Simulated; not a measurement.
`C[SiH](O)O[SiH3]` + HBr → `C[SiH](O)Br` + silanol  (ligand exchange at the Si–O bond)

Gas-phase electronic energies from the program, PBE0-D4/def2-TZVP geometries. CCSD(T)/CBS is the MP2 limit (def2-TZVPP, def2-QZVPP) plus CCSD(T) − MP2 in def2-TZVPP, frozen cores. DFT in def2-TZVPP. For Br outer-core shells are correlated without core-valence functions, which leaves a few kJ/mol of doubt a bond. Scalar relativity is left out up to krypton. Each species was taken in one conformer, which may not be the lowest.

```csv
species,ωB97M-V energy (Eh)
`C[SiH](O)O[SiH3]`,-772.49254
HBr,-2574.60884
`C[SiH](O)Br`,-2979.94981
`O[SiH3]`,-367.14241
```

(1) Work out ΔE.

Largest T1 diagnostic among the species: 0.011.

Answers

(1) ΔE = (-2979.94981) + (-367.14241) − (-772.49254) − (-2574.60884) = 0.00916 Eh = +5.7 kcal/mol. CCSD(T)/CBS gives +5.8 kcal/mol.

The D4 term adds +0.9 kcal/mol with B3LYP and +0.6 kcal/mol with PBE0; it sums over pairs of atoms, weighted by their polarisabilities, and B3LYP, whose exchange is more repulsive, gets the larger term. From PBE to PBE0 (25 % exact exchange), in def2-TZVPP and without D4, ΔE moves by +0.7 kcal/mol. In def2-TZVPP, CCSD(T) changes the Hartree–Fock value by −1.0 kcal/mol (the triples alone add −0.4 kcal/mol) and MP2 changes it by −2.4 kcal/mol.

B3LYP here is the variant with VWN-RPA as its local correlation; programs differ in this.

Wall-clock times of runs on species here (2 to 13 atoms): PBE0-D4/def2-TZVPP single point (4 runs), 0.5 to 2.9 s each on 2 to 4 threads, plus one NVIDIA H100 GPU for one of the runs; PBE0-D4/def2-TZVP vibrational analysis (3 runs), 3.5 to 45 s each on 2 to 4 threads. They ran on AMD EPYC 7R13 or AMD EPYC 9R45 (where recorded). Some hosts and some GPUs were shared with other jobs. The program was a development build.
